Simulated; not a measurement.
The multiplicity was assumed; other spin states weren't computed. def2 core potentials replace the inner electrons of W.

All values below come from PBE-D3(BJ)/def2-SVP. No frequencies were computed at this level.

Input:
```yaml
crystal:
  periodic: [false, false, false]
  atoms:
    - { symbol: W, position_ang: [-0.000097, 0.000283, -0.00001] }
    - { symbol: C, position_ang: [1.710119, 0.113321, 1.413825] }
    - { symbol: H, position_ang: [1.447878, 0.0678, 2.476411] }
    - { symbol: H, position_ang: [2.453993, -0.68556, 1.259774] }
    - { symbol: H, position_ang: [2.250757, 1.067642, 1.283859] }
    - { symbol: C, position_ang: [-0.959053, 1.43729, 1.396946] }
    - { symbol: H, position_ang: [-0.636439, 2.478976, 1.235344] }
    - { symbol: H, position_ang: [-2.055151, 1.42912, 1.261362] }
    - { symbol: H, position_ang: [-0.794302, 1.241991, 2.462131] }
    - { symbol: C, position_ang: [-0.770907, -1.536594, 1.407352] }
    - { symbol: H, position_ang: [-1.832787, -1.782426, 1.242271] }
    - { symbol: H, position_ang: [-0.212609, -2.481613, 1.284167] }
    - { symbol: H, position_ang: [-0.690717, -1.285699, 2.470632] }
    - { symbol: C, position_ang: [1.727013, 0.002614, -1.397764] }
    - { symbol: H, position_ang: [2.329262, -0.913332, -1.262612] }
    - { symbol: H, position_ang: [1.472393, 0.031062, -2.462794] }
    - { symbol: H, position_ang: [2.414043, 0.849564, -1.236723] }
    - { symbol: C, position_ang: [-0.859998, 1.481352, -1.415306] }
    - { symbol: H, position_ang: [-0.751554, 1.237556, -2.477718] }
    - { symbol: H, position_ang: [-1.938051, 1.652613, -1.261133] }
    - { symbol: H, position_ang: [-0.370044, 2.462744, -1.286091] }
    - { symbol: C, position_ang: [-0.847147, -1.498035, -1.405105] }
    - { symbol: H, position_ang: [-1.942874, -1.560962, -1.281236] }
    - { symbol: H, position_ang: [-0.684103, -1.292779, -2.468696] }
    - { symbol: H, position_ang: [-0.459432, -2.516568, -1.239151] }
basis:
  gaussian: { orbitals: def2-svp }
hamiltonian:
  xc: pbe
  dispersion: d3bj
relax:
  max_steps: 150
```

Output:

```
[...]
2299 factors; their error is unknown
mean field -8325.84225979 eV, -305.9690595888 hartree, gradient 8.3e-6 eV, S^2 0.000000; 0 other end points of the search recorded, 0 dependent functions left out
reference -8325.84232340 eV, -305.9690619262 hartree; 34, 34 occupied and 172, 172 virtual orbitals, 2299 factors
relax step   4: F+E_penalty+E_count = -8326.57637152 eV  Δ(F+E_penalty+E_count) = -1.866e-3 eV  max|allowed force component| = 1.712e-1 eV/Å  Δτ_max = 0.0155 Å  (34 SCF iters, accepted)
these checks for a lower state are left out or cut short: starts, cluster_reference, orbital_swaps, neighbouring_geometries, increment
2299 factors; their error is unknown
mean field -8325.84654106 eV, -305.9692169225 hartree, gradient 2.7e-5 eV, S^2 0.000000; 0 other end points of the search recorded, 0 dependent functions left out
reference -8325.84660445 eV, -305.9692192520 hartree; 34, 34 occupied and 172, 172 virtual orbitals, 2299 factors
relax step   5: F+E_penalty+E_count = -8326.58009169 eV  Δ(F+E_penalty+E_count) = -3.720e-3 eV  max|allowed force component| = 2.071e-1 eV/Å  Δτ_max = 0.0149 Å  (33 SCF iters, accepted)
these checks for a lower state are left out or cut short: starts, cluster_reference, orbital_swaps, neighbouring_geometries, increment
2299 factors; their error is unknown
mean field -8325.85878667 eV, -305.9696669405 hartree, gradient 2.4e-5 eV, S^2 0.000000; 0 other end points of the search recorded, 0 dependent functions left out
reference -8325.85884946 eV, -305.9696692479 hartree; 34, 34 occupied and 172, 172 virtual orbitals, 2299 factors
relax step   6: F+E_penalty+E_count = -8326.59090066 eV  Δ(F+E_penalty+E_count) = -1.081e-2 eV  max|allowed force component| = 5.438e-1 eV/Å  Δτ_max = 0.0306 Å  (34 SCF iters, accepted)
these checks for a lower state are left out or cut short: starts, cluster_reference, orbital_swaps, neighbouring_geometries, increment
2299 factors; their error is unknown
mean field evaluation 64: about -8325.9023 eV, gradient 1.6e-3 eV
mean field -8325.90230860 eV, -305.9712663418 hartree, gradient 1.4e-5 eV, S^2 0.000000; 0 other end points of the search recorded, 0 dependent functions left out
reference -8325.90236789 eV, -305.9712685207 hartree; 34, 34 occupied and 172, 172 virtual orbitals, 2299 factors
relax step   7: F+E_penalty+E_count = -8326.62668754 eV  Δ(F+E_penalty+E_count) = -3.579e-2 eV  max|allowed force component| = 1.152e0 eV/Å  Δτ_max = 0.1957 Å  (44 SCF iters, accepted)
these checks for a lower state are left out or cut short: starts, cluster_reference, orbital_swaps, neighbouring_geometries, increment
2299 factors; their error is unknown
mean field -8325.95931868 eV, -305.9733614235 hartree, gradient 1.6e-5 eV, S^2 0.000000; 0 other end points of the search recorded, 0 dependent functions left out
reference -8325.95937990 eV, -305.9733636733 hartree; 34, 34 occupied and 172, 172 virtual orbitals, 2299 factors
relax step   8: F+E_penalty+E_count = -8326.68917779 eV  Δ(F+E_penalty+E_count) = -6.249e-2 eV  max|allowed force component| = 1.589e0 eV/Å  Δτ_max = 0.1042 Å  (37 SCF iters, accepted)
these checks for a lower state are left out or cut short: starts, cluster_reference, orbital_swaps, neighbouring_geometries, increment
2299 factors; their error is unknown
mean field -8326.09352912 eV, -305.9782935662 hartree, gradient 1.6e-5 eV, S^2 0.000000; 0 other end points of the search recorded, 0 dependent functions left out
reference -8326.09358955 eV, -305.9782957871 hartree; 34, 34 occupied and 172, 172 virtual orbitals, 2299 factors
relax step   9: F+E_penalty+E_count = -8326.82812599 eV  Δ(F+E_penalty+E_count) = -1.389e-1 eV  max|allowed force component| = 8.717e-1 eV/Å  Δτ_max = 0.1281 Å  (37 SCF iters, accepted)
these checks for a lower state are left out or cut short: starts, cluster_reference, orbital_swaps, neighbouring_geometries, increment
2299 factors; their error is unknown
mean field -8326.09826428 eV, -305.9784675803 hartree, gradient 1.5e-5 eV, S^2 0.000000; 0 other end points of the search recorded, 0 dependent functions left out
reference -8326.09832331 eV, -305.9784697494 hartree; 34, 34 occupied and 172, 172 virtual orbitals, 2299 factors
relax step  10: F+E_penalty+E_count = -8326.83578547 eV  Δ(F+E_penalty+E_count) = -7.659e-3 eV  max|allowed force component| = 9.184e-1 eV/Å  Δτ_max = 0.0794 Å  (38 SCF iters, accepted)
these checks for a lower state are left out or cut short: starts, cluster_reference, orbital_swaps, neighbouring_geometries, increment
2299 factors; their error is unknown
mean field evaluation 96: about -8326.0614 eV, gradient 1.6e-3 eV
mean field -8326.06139339 eV, -305.9771126001 hartree, gradient 1.5e-5 eV, S^2 0.000000; 0 other end points of the search recorded, 0 dependent functions left out
reference -8326.06145386 eV, -305.9771148224 hartree; 34, 34 occupied and 172, 172 virtual orbitals, 2299 factors
relax step  11: F+E_penalty+E_count = -8326.80120945 eV  Δ(F+E_penalty+E_count) = +3.458e-2 eV  max|allowed force component| = 1.000e0 eV/Å  Δτ_max = 0.1463 Å  (38 SCF iters, rejected (line search))
these checks for a lower state are left out or cut short: starts, cluster_reference, orbital_swaps, neighbouring_geometries, increment
2299 factors; their error is unknown
mean field -8326.12424590 eV, -305.9794223871 hartree, gradient 9.5e-6 eV, S^2 0.000000; 0 other end points of the search recorded, 0 dependent functions left out
reference -8326.12430533 eV, -305.9794245712 hartree; 34, 34 occupied and 172, 172 virtual orbitals, 2299 factors
relax step  12: F+E_penalty+E_count = -8326.85964146 eV  Δ(F+E_penalty+E_count) = -2.386e-2 eV  max|allowed force component| = 5.832e-1 eV/Å  Δτ_max = 0.0731 Å  (34 SCF iters, accepted)
these checks for a lower state are left out or cut short: starts, cluster_reference, orbital_swaps, neighbouring_geometries, increment
2299 factors; their error is unknown
mean field -8326.10752491 eV, -305.9788079021 hartree, gradient 2.3e-5 eV, S^2 0.000000; 0 other end points of the search recorded, 0 dependent functions left out
reference -8326.10758585 eV, -305.9788101417 hartree; 34, 34 occupied and 172, 172 virtual orbitals, 2299 factors
relax step  13: F+E_penalty+E_count = -8326.84667500 eV  Δ(F+E_penalty+E_count) = +1.297e-2 eV  max|allowed force component| = 5.721e-1 eV/Å  Δτ_max = 0.0999 Å  (32 SCF iters, rejected (line search))
these checks for a lower state are left out or cut short: starts, cluster_reference, orbital_swaps, neighbouring_geometries, increment
2299 factors; their error is unknown
mean field -8326.13271994 eV, -305.9797338022 hartree, gradient 1.8e-5 eV, S^2 0.000000; 0 other end points of the search recorded, 0 dependent functions left out
reference -8326.13277998 eV, -305.9797360088 hartree; 34, 34 occupied and 172, 172 virtual orbitals, 2299 factors
relax step  14: F+E_penalty+E_count = -8326.86986402 eV  Δ(F+E_penalty+E_count) = -1.022e-2 eV  max|allowed force component| = 6.500e-2 eV/Å  Δτ_max = 0.0458 Å  (32 SCF iters, accepted)
these checks for a lower state are left out or cut short: starts, cluster_reference, orbital_swaps, neighbouring_geometries, increment
2299 factors; their error is unknown
mean field -8326.13363442 eV, -305.9797674090 hartree, gradient 1.4e-5 eV, S^2 0.000000; 0 other end points of the search recorded, 0 dependent functions left out
reference -8326.13369454 eV, -305.9797696183 hartree; 34, 34 occupied and 172, 172 virtual orbitals, 2299 factors
relax step  15: F+E_penalty+E_count = -8326.87122321 eV  Δ(F+E_penalty+E_count) = -1.359e-3 eV  max|allowed force component| = 7.371e-2 eV/Å  Δτ_max = 0.0161 Å  (33 SCF iters, accepted)
these checks for a lower state are left out or cut short: starts, cluster_reference, orbital_swaps, neighbouring_geometries, increment
2299 factors; their error is unknown
mean field evaluation 128: about -8326.2425 eV, gradient 2.3e-2 eV
mean field -8326.13370110 eV, -305.9797698594 hartree, gradient 1.4e-5 eV, S^2 0.000000; 0 other end points of the search recorded, 0 dependent functions left out
reference -8326.13376137 eV, -305.9797720743 hartree; 34, 34 occupied and 172, 172 virtual orbitals, 2299 factors
relax step  16: F+E_penalty+E_count = -8326.87140152 eV  Δ(F+E_penalty+E_count) = -1.783e-4 eV  max|allowed force component| = 3.377e-2 eV/Å  Δτ_max = 0.0163 Å  (34 SCF iters, accepted)
these checks for a lower state are left out or cut short: starts, cluster_reference, orbital_swaps, neighbouring_geometries, increment
2299 factors; their error is unknown
mean field -8326.13383141 eV, -305.9797746481 hartree, gradient 1.4e-5 eV, S^2 0.000000; 0 other end points of the search recorded, 0 dependent functions left out
reference -8326.13389164 eV, -305.9797768615 hartree; 34, 34 occupied and 172, 172 virtual orbitals, 2299 factors
relax step  17: F+E_penalty+E_count = -8326.87152571 eV  Δ(F+E_penalty+E_count) = -1.242e-4 eV  max|allowed force component| = 7.037e-2 eV/Å  Δτ_max = 0.0095 Å  (34 SCF iters, accepted)
these checks for a lower state are left out or cut short: starts, cluster_reference, orbital_swaps, neighbouring_geometries, increment
2299 factors; their error is unknown
mean field -8326.13397638 eV, -305.9797799758 hartree, gradient 1.4e-5 eV, S^2 0.000000; 0 other end points of the search recorded, 0 dependent functions left out
reference -8326.13403668 eV, -305.9797821917 hartree; 34, 34 occupied and 172, 172 virtual orbitals, 2299 factors
relax step  18: F+E_penalty+E_count = -8326.87178762 eV  Δ(F+E_penalty+E_count) = -2.619e-4 eV  max|allowed force component| = 3.777e-3 eV/Å  Δτ_max = 0.0105 Å  (34 SCF iters, accepted)
these checks for a lower state are left out or cut short: starts, cluster_reference, orbital_swaps, neighbouring_geometries, increment
2299 factors; their error is unknown
mean field -8326.13394541 eV, -305.9797788376 hartree, gradient 1.4e-5 eV, S^2 0.000000; 0 other end points of the search recorded, 0 dependent functions left out
reference -8326.13400578 eV, -305.9797810560 hartree; 34, 34 occupied and 172, 172 virtual orbitals, 2299 factors
relax step  19: F+E_penalty+E_count = -8326.87184990 eV  Δ(F+E_penalty+E_count) = -6.228e-5 eV  max|allowed force component| = 5.467e-3 eV/Å  Δτ_max = 0.0103 Å  (34 SCF iters, accepted)
these checks for a lower state are left out or cut short: starts, cluster_reference, orbital_swaps, neighbouring_geometries, increment
2299 factors; their error is unknown
mean field evaluation 160: about -8326.1339 eV, gradient 1.4e-5 eV
mean field -8326.13390379 eV, -305.9797773080 hartree, gradient 1.4e-5 eV, S^2 0.000000; 0 other end points of the search recorded, 0 dependent functions left out
reference -8326.13396422 eV, -305.9797795287 hartree; 34, 34 occupied and 172, 172 virtual orbitals, 2299 factors
relax step  20: F+E_penalty+E_count = -8326.87188385 eV  Δ(F+E_penalty+E_count) = -3.395e-5 eV  max|allowed force component| = 8.890e-3 eV/Å  Δτ_max = 0.0134 Å  (33 SCF iters, accepted)
2299 factors; their error is unknown
mean field -8326.13390379 eV, -305.9797773080 hartree, gradient 1.8e-5 eV, S^2 0.000000; 1 other end points of the search recorded, 0 dependent functions left out
reference -8326.13396422 eV, -305.9797795287 hartree; 34, 34 occupied and 172, 172 virtual orbitals, 2299 factors
Total energy: -8326.87194427 eV, -306.0068997955 hartree
Atom 0 at     0.001110    -0.000728    -0.217328 Å, force    -0.001862     0.003289     0.008891 eV/Å
Atom 1 at     1.542874     0.120737     1.349749 Å, force     0.002358     0.002438    -0.004565 eV/Å
Atom 2 at     1.203477     0.045417     2.398274 Å, force    -0.001917    -0.000966     0.003036 eV/Å
Atom 3 at     2.322708    -0.648601     1.166639 Å, force    -0.000203    -0.000350    -0.000208 eV/Å
Atom 4 at     2.008061     1.120833     1.199027 Å, force     0.000783     0.000364     0.000549 eV/Å
Atom 5 at    -0.881865     1.287735     1.334440 Å, force    -0.003542     0.001387    -0.005367 eV/Å
Atom 6 at    -0.605165     2.346244     1.143166 Å, force     0.000653    -0.000539    -0.000631 eV/Å
Atom 7 at    -1.979856     1.188820     1.179673 Å, force    -0.000664     0.000547     0.000803 eV/Å
Atom 8 at    -0.651627     1.040927     2.386303 Å, force     0.001537    -0.000959     0.002568 eV/Å
Atom 9 at    -0.680340    -1.395435     1.343960 Å, force     0.001487    -0.003845    -0.005272 eV/Å
Atom 10 at    -1.734245    -1.687239     1.149943 Å, force    -0.000571     0.000190    -0.000105 eV/Å
Atom 11 at    -0.044467    -2.297887     1.200706 Å, force    -0.000172    -0.001826     0.000666 eV/Å
Atom 12 at    -0.587314    -1.062799     2.393241 Å, force     0.000584     0.001747     0.003202 eV/Å
Atom 13 at     1.838437    -0.003158    -1.305234 Å, force     0.005855     0.001433    -0.000378 eV/Å
Atom 14 at     2.348471    -0.985935    -1.217378 Å, force    -0.001966     0.003898    -0.001209 eV/Å
Atom 15 at     1.497409     0.110603    -2.361918 Å, force     0.002483    -0.000758     0.001497 eV/Å
Atom 16 at     2.570041     0.797894    -1.085130 Å, force    -0.005437    -0.005668    -0.001777 eV/Å
Atom 17 at    -0.910883     1.581840    -1.323575 Å, force    -0.002763     0.004876    -0.000016 eV/Å
Atom 18 at    -0.834543     1.220531    -2.376894 Å, force    -0.000442     0.002560     0.002507 eV/Å
Atom 19 at    -1.971287     1.816977    -1.109908 Å, force     0.007987    -0.002237    -0.001659 eV/Å
Atom 20 at    -0.315005     2.515638    -1.241336 Å, force    -0.003209    -0.004527    -0.001246 eV/Å
Atom 21 at    -0.908642    -1.591441    -1.313386 Å, force    -0.001286    -0.002983     0.000291 eV/Å
Atom 22 at    -2.015554    -1.542652    -1.235962 Å, force     0.003767    -0.000417    -0.001031 eV/Å
Atom 23 at    -0.629821    -1.352898    -2.367481 Å, force    -0.001735    -0.002349     0.000890 eV/Å
Atom 24 at    -0.581779    -2.625067    -1.089855 Å, force    -0.001726     0.004694    -0.001434 eV/Å
Dipole moment:     0.001708    -0.001271    -0.340247 e Å
```

Cost: very roughly 3 core-minutes.
